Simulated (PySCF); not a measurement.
C₆H₄F₃O (doublet state).
Structure used (PBE0-D3(BJ)/def2-SVP), in Å, numbered top down from 1:
```xyz
14
C6H4F3O angstrom
F     -3.183    0.430   -0.175
C     -1.921    0.408    0.265
F     -1.932   -0.090    1.500
F     -1.506    1.680    0.349
C     -1.048   -0.397   -0.668
C      0.371   -0.482   -0.225
C      1.085   -1.582    0.138
O      2.329   -1.325    0.484
C      2.487    0.026    0.366
C      1.326    0.590   -0.062
H     -1.130    0.076   -1.659
H     -1.488   -1.400   -0.745
H      3.467    0.418    0.625
H      1.142    1.648   -0.238
```

Method used: PBE0-D3(BJ)/def2-SVP geometry optimisation, gas phase (PySCF 2.14.0).

Masses are those of the commonest isotopes; rigid-rotor values at the optimised geometry. The values belong to one conformer with, in the numbering `[F:1][C:2]([F:3])([F:4])[CH2:5][c:6]1[c:7][o:8][cH:9][cH:10]1`, C2–C5–C6–C7 117°.

What are A, B and C (cm⁻¹)?

Ia = 147.18, Ib = 646.47, Ic = 686.73 u·Å²; 505379 MHz·u·Å²/I gives 3434, 781.8 and 735.9 MHz, that is A = 0.11454, B = 0.02608, C = 0.02455 cm⁻¹.

Classify the top.

A near-prolate asymmetric top; Ray's κ = -0.966.

What does the inertial defect say?

Not planar: Δ = Ic − Ia − Ib = -106.92 u·Å². For a rigid frame Δ = −2 Σ m c², so Σ m c² = 53.46 u·Å² lies off the ab plane: 5.09 from hydrogen and 48.36 from heavier atoms. The atom farthest from that plane is 1.90 Å away.

List the rotational levels J(Ka,Kc) to J = 2 (MHz).

Above 0(0,0):
J = 1: 1(0,1) 1518, 1(1,1) 4170, 1(1,0) 4216
J = 2: 2(0,2) 4552, 2(1,2) 7159, 2(1,1) 7297, 2(2,1) 15253, 2(2,0) 15254
The levels of one J sum to (2J + 1)J(J + 1)(A + B + C)/3.

Predict some low-J microwave lines.

The dipole components are |μa| = 1.12 D, |μb| = 0.52 D, |μc| = 1.28 D. Intensities carry the squares of the components, which stand as 0.76 : 0.16 : 1.00 (a : b : c). Some lines, for components of 0.1 D or more:

```
type  branch         J(Ka,Kc)    MHz  lower level (cm⁻¹)
   b       R  3(0,3) ← 2(1,2)   1944               0.239
   c       Q  4(1,4) ← 4(0,4)   2453               0.506
   c       Q  1(1,1) ← 1(0,1)   2652               0.051
   a       R  4(3,2) ← 3(3,1)   6072               1.107
   a       R  4(2,2) ← 3(2,1)   6076               0.661
   c       R  3(1,2) ← 2(0,2)   7366               0.152
   a       R  5(2,4) ← 4(2,3)   7587               0.863
   c       Q  5(2,4) ← 5(1,4)   7684               0.860
   c       Q  4(2,3) ← 4(1,3)   7797               0.603
   b       Q  3(2,2) ← 3(1,3)   8163               0.388
   b       Q  4(2,3) ← 4(1,4)   8255               0.588
   c       R  2(2,0) ← 1(1,0)  11038               0.141
   c       R  2(2,1) ← 1(1,1)  11083               0.139
   b       R  2(2,0) ← 1(1,1)  11084               0.139
   b       Q  5(3,2) ← 5(2,3)  13360               1.117
   c       R  4(2,2) ← 3(1,2)  13967               0.398
   c       R  4(2,3) ← 3(1,3)  14233               0.388
   b       R  5(2,3) ← 4(1,4)  15863               0.588
   b       Q  4(4,1) ← 4(3,2)  18724               1.309
   c       R  5(3,2) ← 4(2,2)  20959               0.863
```

For this open shell read J as N, the rotation without spin; fine and hyperfine splittings come on top. PBE0-D3(BJ)/def2-SVP frequencies: not computed here. ⟨S²⟩ = 0.764 (exact for a doublet: 0.75). No vibrational averaging or centrifugal distortion is included, and the geometry carries the error of its method.

Timing: the PBE0-D3(BJ)/def2-SVP geometry optimisation behind this (14 atoms in its input) took 7.4 min (wall time) on one thread (processor not recorded).
